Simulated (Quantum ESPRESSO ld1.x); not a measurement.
ld1.x (Quantum ESPRESSO 7.5) input

```
 &input
    atom='Fm',
    iswitch=1,
    rel=2,
    dft='PBESOL',
    config='[He] 2s2 2p3',
    rel_dist='average',
    verbosity='high',
    lsmall=.true.,
    prefix='ld1',
    max_out_wfc=37,
    file_charge='ld1.rho',
 /
```

Command: `OMP_NUM_THREADS=1 ld1.x < ld1.in > ld1.out`

Output (excerpt):

```
     Program LD1 v.7.5 starts

     --------------------------- All-electron run ----------------------------

     dirac relativistic calculation

     atomic number is100.00
     dft =PBESOL   lsd =0 sic =0 latt =0  beta=0.20 tr2=1.0E-14
     Exchange-correlation= PBESOL
                           (   1   4  10   8   0   0   0)
     mesh =2153 r(mesh) = 100.56757 a.u. xmin = -8.00 dx = 0.00800
     1 Ry =  13.60569312 eV, c = 137.03599908

     n l j   nl                  e(Ry)          e(Ha)          e(eV)
     Spin orbit split results
     1 0 0.5 1S 1( 2.00)  -11379.474481699   -5689.737240849-154825.6376989
     2 0 0.5 2S 1( 2.00)   -2828.053560773   -1414.026780386 -38477.6288833
     2 1 0.5 2P 1( 1.00)   -2785.030664819   -1392.515332410 -37892.2725637
     2 1 1.5 2P 1( 2.00)   -2326.714462031   -1163.357231015 -31656.5629552
     Averaged results
     1 0     1S 1( 2.00)  -11379.474481699   -5689.737240849-154825.6376989
     2 0     2S 1( 2.00)   -2828.053560773   -1414.026780386 -38477.6288833
     2 1     2P 1( 3.00)   -2479.486529627   -1239.743264813 -33735.1328247

     final scf error:  1.9E-15 reached in  24 iterations

     Etot =  -37140.075437 Ry,  -18570.037719 Ha, -505316.468963 eV

     Ekin =   53214.341248 Ry,   26607.170624 Ha,  724017.996761 eV
     Encl =  -91425.171605 Ry,  -45712.585803 Ha,-1243902.828578 eV
     Eh   =    1377.424763 Ry,     688.712382 Ha,   18740.818630 eV
     Exc  =    -306.669843 Ry,    -153.334922 Ha,   -4172.455776 eV

     normalization and overlap integrals

     s(1S/1S) =  1.000000  <r> =   0.0119  <r2> =    0.0002  r(max) =   0.0069
     LC norm =  0.84352530 + SC norm =  0.15647470 =  1.00000000
     s(2S/2S) =  1.000000  <r> =   0.0482  <r2> =    0.0028  r(max) =   0.0415
     LC norm =  0.96093043 + SC norm =  0.03906957 =  1.00000000
     s(2P/2P) =  1.000000  <r> =   0.0384  <r2> =    0.0019  r(max) =   0.0297
     LC norm =  0.96107578 + SC norm =  0.03892422 =  1.00000000
     s(2P/2P) =  1.000000  <r> =   0.0491  <r2> =    0.0029  r(max) =   0.0387
     LC norm =  0.96779043 + SC norm =  0.03220957 =  1.00000000

     LC charge =  6.50556811 + SC charge =  0.49443189 =  7.00000000

     ------------------------ End of All-electron run ------------------------
```

Run on one thread of a shared host, so times are rough (Intel(R) Xeon(R) Processor @ 2.60GHz): 0.54 s of CPU time, 0.54 s wall, 24 iterations on 2153 mesh points.
